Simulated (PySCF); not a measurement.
CH7FOSi3, SMILES O[Si]1(F)[SiH2]C[SiH2]1.

Geometry: ωB97X-D3(BJ)/def2-SVP. The geometry has at least one imaginary mode, so it is a saddle point at that level. The structure was generated by enumeration, and PubChem lists no compound with its InChIKey, so it may never have been made. The values are those of a single conformer.

Two levels are set side by side: PBE/def2-TZVP (PySCF) and PBE0/def2-TZVP (PySCF). Same geometry, gas phase. Differences are taken from unrounded values.

| quantity | PBE |
|---|---|
| orbital gap (eV) | 3.94 |
| highest occupied level (eV) | -5.83 |
| lowest empty level (eV) | -1.89 |
| dipole moment (D) | 0.17 |
| mean polarisability (bohr³) | 98.8 |

### Question
These are the PBE values. What does PBE0 give? (The exact figures need the calculation; the answer reports its results.)

### Answer

```
quantity                      PBE0  PBE minus PBE0
---------------------------  -----  --------------
orbital gap (eV)              5.86           -1.92
highest occupied level (eV)  -6.90            1.08
lowest empty level (eV)      -1.04           -0.84
dipole moment (D)             0.15            0.02
mean polarisability (bohr³)   94.8             4.0
```

Without exact exchange PBE keeps part of each electron's self-repulsion, which lifts occupied levels and narrows the gap. Loosely held outer electrons make PBE densities more polarisable. Differences between two approximate levels are no errors against the true value.

Rough cost on one machine, each run with all the roots and properties that it gave: PBE0 against PBE within a factor of 2.
